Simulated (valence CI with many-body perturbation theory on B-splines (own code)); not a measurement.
# No⁹⁵⁺: electric-dipole lines

Method: valence CI with perturbative core correlation (CI+MBPT): five valence electrons over a frozen Dirac-Fock core [He], a basis of 11 s, 11 p, 10 d, 8 f, 5 g, 2 h functions for each j, with the one-electron correlation potential Σ1, the two-electron term Σ2, the three-electron term Σ3, Breit, model QED; selected CI, second order for the rest, scaled by the run's own slope (own B-spline code, finite nucleus).

No measured spectrum was set against this ion. As an estimate, large intervals hold to a few tenths of a per cent, small ones and those within an open d or f shell to about a per cent. Among the levels kept, up to 7100 cm⁻¹ of a level comes from second order outside the variational space, and about a tenth of that is noise between levels of different J, which matters for small intervals.

Lines 101 to 150 of 600 in falling wavelength, among levels below 245080 × 10³ cm⁻¹, chosen from the strongest by gf and those to the six lowest levels. Wavelengths and rates use the calculated energies. Electric multipoles are in the length gauge, E1 and E2 with the static RPA response of the core. Weak lines are less certain than strong ones. Lines between different terms over intervals too small for the method are left out, as are lines whose strength nearly cancels.

Levels are named by their leading jj configuration (3d3/2^4 stands for four electrons in 3d with j = 3/2), which in mixed levels can hold well under half, so a name can repeat and another be missing. Letters in brackets count levels of one name in rising energy.

| λ vac (Å) | Upper | Lower | A (s⁻¹) | S (a.u.) with core polarisation | S without |
| --- | --- | --- | --- | --- | --- |
| 21.36 | (2s^2 2p1/2 2p3/2 3d5/2) J=7/2 [a] | (2s^2 2p1/2 2p3/2 3p3/2) J=5/2 [a] | 9.01e+11 | 3.47e-02 | 3.47e-02 |
| 21.12 | (2s 2p1/2^2 2p3/2 3d5/2) J=5/2 [a] | (2s 2p1/2^2 2p3/2 3p3/2) J=3/2 [a] | 4.42e+11 | 1.23e-02 | 1.23e-02 |
| 21.11 | (2s^2 2p1/2 2p3/2 3d5/2) J=3/2 [b] | (2s^2 2p1/2 2p3/2 3p3/2) J=5/2 [b] | 3.56e+10 | 6.61e-04 | 6.61e-04 |
| 21.04 | (2s 2p1/2^2 2p3/2^2) J=5/2 | (2s^2 2p1/2 2p3/2^2) J=3/2 | 5.84e+10 | 1.61e-03 | 1.61e-03 |
| 20.92 | (2s^2 2p1/2 2p3/2 3d5/2) J=5/2 [a] | (2s^2 2p1/2 2p3/2 3p3/2) J=3/2 [a] | 5.86e+11 | 1.59e-02 | 1.59e-02 |
| 20.89 | (2s 2p1/2^2 2p3/2 3d5/2) J=5/2 [b] | (2s 2p1/2^2 2p3/2 3p3/2) J=5/2 [b] | 1.48e+11 | 4.01e-03 | 4.01e-03 |
| 20.83 | (2s^2 2p1/2 2p3/2 3d5/2) J=3/2 [a] | (2s^2 2p1/2 2p3/2 3p3/2) J=1/2 [a] | 5.47e+11 | 9.77e-03 | 9.77e-03 |
| 20.82 | (2s 2p1/2^2 2p3/2 3d5/2) J=1/2 | (2s 2p1/2^2 2p3/2 3p3/2) J=1/2 [a] | 6.79e+11 | 6.05e-03 | 6.05e-03 |
| 20.63 | (2s^2 2p1/2 2p3/2 3d5/2) J=5/2 [a] | (2s^2 2p1/2 2p3/2 3p3/2) J=5/2 [a] | 4.15e+10 | 1.08e-03 | 1.08e-03 |
| 20.44 | (2s 2p1/2^2 2p3/2 3d5/2) J=3/2 [a] | (2s 2p1/2^2 2p3/2 3p3/2) J=3/2 [a] | 5.23e+11 | 8.82e-03 | 8.82e-03 |
| 20.36 | (2s 2p1/2^2 2p3/2 3d5/2) J=5/2 [a] | (2s 2p1/2^2 2p3/2 3p3/2) J=7/2 | 2.73e+10 | 6.83e-04 | 6.83e-04 |
| 20.20 | (2s 2p1/2^2 2p3/2 3d5/2) J=7/2 [a] | (2s 2p1/2^2 2p3/2 3p3/2) J=7/2 | 2.12e+11 | 6.90e-03 | 6.90e-03 |
| 20.12 | (2s^2 2p1/2 2p3/2 3d5/2) J=7/2 [b] | (2s^2 2p1/2 2p3/2 3p3/2) J=7/2 | 2.11e+11 | 6.78e-03 | 6.78e-03 |
| 19.98 | (2s^2 2p1/2 2p3/2 3d5/2) J=5/2 [b] | (2s^2 2p1/2 2p3/2 3p3/2) J=5/2 [a] | 8.77e+10 | 2.07e-03 | 2.07e-03 |
| 19.79 | (2s 2p1/2^2 2p3/2 3p3/2) J=1/2 [b] | (2s^2 2p1/2 2p3/2 3p3/2) J=1/2 [b] | 2.13e+11 | 1.63e-03 | 1.64e-03 |
| 19.67 | (2s 2p1/2^2 2p3/2 3p3/2) J=5/2 [b] | (2s^2 2p1/2 2p3/2 3p3/2) J=5/2 [b] | 3.71e+10 | 8.37e-04 | 8.38e-04 |
| 19.54 | (2s 2p1/2^2 2p3/2 3d5/2) J=1/2 | (2s 2p1/2^2 2p3/2 3p3/2) J=3/2 [a] | 2.17e+11 | 1.60e-03 | 1.60e-03 |
| 19.52 | (2s 2p1/2^2 2p3/2 3d3/2) J=3/2 [b] | (2s^2 2p1/2 2p3/2 3d3/2) J=3/2 [b] | 4.16e+10 | 6.11e-04 | 6.12e-04 |
| 19.49 | (2s 2p1/2^2 2p3/2 3p3/2) J=5/2 [b] | (2s^2 2p1/2 2p3/2 3p3/2) J=3/2 [b] | 7.42e+10 | 1.63e-03 | 1.63e-03 |
| 19.49 | (2s^2 2p1/2 2p3/2 3d5/2) J=3/2 [b] | (2s^2 2p1/2 2p3/2 3p3/2) J=3/2 [a] | 4.65e+11 | 6.79e-03 | 6.79e-03 |
| 19.42 | (2s^2 2p1/2 2p3/2 3d5/2) J=1/2 | (2s^2 2p1/2 2p3/2 3p3/2) J=3/2 [a] | 1.10e+11 | 7.95e-04 | 7.95e-04 |
| 19.37 | (2s^2 2p1/2 2p3/2 3d5/2) J=3/2 [b] | (2s^2 2p1/2 2p3/2 3p3/2) J=1/2 [a] | 6.11e+10 | 8.77e-04 | 8.77e-04 |
| 19.30 | (2s^2 2p1/2 2p3/2 3d5/2) J=1/2 | (2s^2 2p1/2 2p3/2 3p3/2) J=1/2 [a] | 2.55e+11 | 1.81e-03 | 1.81e-03 |
| 19.25 | (2s 2p1/2^2 2p3/2 3d3/2) J=5/2 [b] | (2s^2 2p1/2 2p3/2 3d3/2) J=5/2 [b] | 3.06e+10 | 6.47e-04 | 6.48e-04 |
| 19.08 | (2s 2p1/2^2 2p3/2^2) J=1/2 | (2s^2 2p1/2 2p3/2^2) J=1/2 | 1.44e+11 | 9.89e-04 | 9.90e-04 |
| 19.04 | (2p1/2^2 2p3/2^3) J=3/2 | (2s 2p1/2 2p3/2^3) J=3/2 [b] | 8.50e+10 | 1.16e-03 | 1.16e-03 |
| 19.03 | (2p1/2^2 2p3/2^3) J=3/2 | (2s 2p1/2 2p3/2^3) J=1/2 | 5.79e+10 | 7.88e-04 | 7.89e-04 |
| 19.02 | (2s 2p1/2^2 2p3/2^2) J=3/2 | (2s^2 2p1/2 2p3/2^2) J=1/2 | 6.63e+06 | 9.00e-08 | 9.01e-08 |
| 18.99 | (2p1/2 2p3/2^4) J=1/2 | (2s 2p3/2^4) J=1/2 | 1.54e+11 | 1.04e-03 | 1.04e-03 |
| 18.94 | (2s 2p1/2^2 2p3/2 3d5/2) J=5/2 [b] | (2s^2 2p1/2 2p3/2 3d5/2) J=7/2 [b] | 8.99e+10 | 1.81e-03 | 1.81e-03 |
| 18.85 | (2s 2p1/2^2 2p3/2 3s) J=1/2 | (2s^2 2p1/2 2p3/2 3s) J=3/2 [b] | 9.59e+10 | 6.34e-04 | 6.35e-04 |
| 18.80 | (2s 2p1/2^2 2p3/2 3p3/2) J=3/2 [b] | (2s^2 2p1/2 2p3/2 3p3/2) J=5/2 [b] | 1.17e+11 | 1.54e-03 | 1.54e-03 |
| 18.65 | (2s 2p1/2^2 2p3/2 3d3/2) J=5/2 [b] | (2s^2 2p1/2 2p3/2 3d3/2) J=7/2 | 1.06e+11 | 2.03e-03 | 2.03e-03 |
| 18.64 | (2s 2p1/2^2 2p3/2 3p3/2) J=3/2 [b] | (2s^2 2p1/2 2p3/2 3p3/2) J=3/2 [b] | 6.70e+10 | 8.57e-04 | 8.58e-04 |
| 18.58 | (2s 2p1/2 2p3/2^3) J=3/2 [b] | (2s^2 2p3/2^3) J=3/2 | 6.56e+10 | 8.30e-04 | 8.31e-04 |
| 18.51 | (2s 2p1/2^2 2p3/2 3d5/2) J=7/2 [b] | (2s^2 2p1/2 2p3/2 3d5/2) J=9/2 | 1.02e+11 | 2.55e-03 | 2.55e-03 |
| 18.36 | (2s 2p1/2^2 2p3/2 3d3/2) J=3/2 [b] | (2s^2 2p1/2 2p3/2 3d3/2) J=5/2 [a] | 7.18e+10 | 8.77e-04 | 8.78e-04 |
| 18.31 | (2s 2p1/2^2 2p3/2 3p3/2) J=5/2 [b] | (2s^2 2p1/2 2p3/2 3p3/2) J=7/2 | 1.12e+11 | 2.04e-03 | 2.04e-03 |
| 18.30 | (2s 2p1/2^2 2p3/2 3p1/2) J=3/2 [b] | (2s^2 2p1/2 2p3/2 3p1/2) J=5/2 | 1.34e+11 | 1.62e-03 | 1.63e-03 |
| 18.26 | (2s 2p1/2^2 2p3/2 3d5/2) J=7/2 [b] | (2s^2 2p1/2 2p3/2 3d5/2) J=7/2 [a] | 2.75e+10 | 6.60e-04 | 6.61e-04 |
| 18.03 | (2s 2p1/2^2 2p3/2 3p3/2) J=5/2 [b] | (2s^2 2p1/2 2p3/2 3p3/2) J=5/2 [a] | 5.54e+10 | 9.63e-04 | 9.64e-04 |
| 17.97 | (2s 2p1/2^2 2p3/2 3s) J=3/2 [b] | (2s^2 2p1/2 2p3/2 3s) J=5/2 | 9.76e+10 | 1.12e-03 | 1.12e-03 |
| 17.72 | (2s 2p1/2^2 2p3/2 3d5/2) J=3/2 [b] | (2s 2p1/2^2 2p3/2 3p3/2) J=1/2 [a] | 6.50e+10 | 7.13e-04 | 7.13e-04 |
| 17.55 | (2s 2p1/2^2 2p3/2 3d5/2) J=5/2 [b] | (2s 2p1/2^2 2p3/2 3p3/2) J=5/2 [a] | 3.47e+10 | 5.56e-04 | 5.57e-04 |
| 16.59 | (2s 2p1/2^2 2p3/2^2) J=3/2 | (2s^2 2p1/2 2p3/2^2) J=5/2 | 1.74e+11 | 1.57e-03 | 1.57e-03 |
| 16.27 | (2s 2p1/2^2 2p3/2^2) J=1/2 | (2s^2 2p1/2 2p3/2^2) J=3/2 | 2.13e+07 | 9.05e-08 | 9.06e-08 |
| 16.22 | (2s 2p1/2^2 2p3/2^2) J=3/2 | (2s^2 2p1/2 2p3/2^2) J=3/2 | 4.81e+10 | 4.06e-04 | 4.06e-04 |
| 15.96 | (2p1/2^2 2p3/2^3) J=3/2 | (2s 2p1/2 2p3/2^3) J=5/2 | 2.93e+11 | 2.35e-03 | 2.35e-03 |
| 15.16 | (2p1/2^2 2p3/2^3) J=3/2 | (2s 2p1/2 2p3/2^3) J=3/2 [a] | 6.57e+10 | 4.52e-04 | 4.53e-04 |
| 14.25 | (2s^2 2p1/2^2 4d3/2) J=3/2 | (2s^2 2p1/2^2 4p1/2) J=1/2 | 9.57e+12 | 5.47e-02 | 5.47e-02 |

Timing: the calculation behind this took 2 min on one thread of Arm Neoverse V1. The host was shared with other jobs.
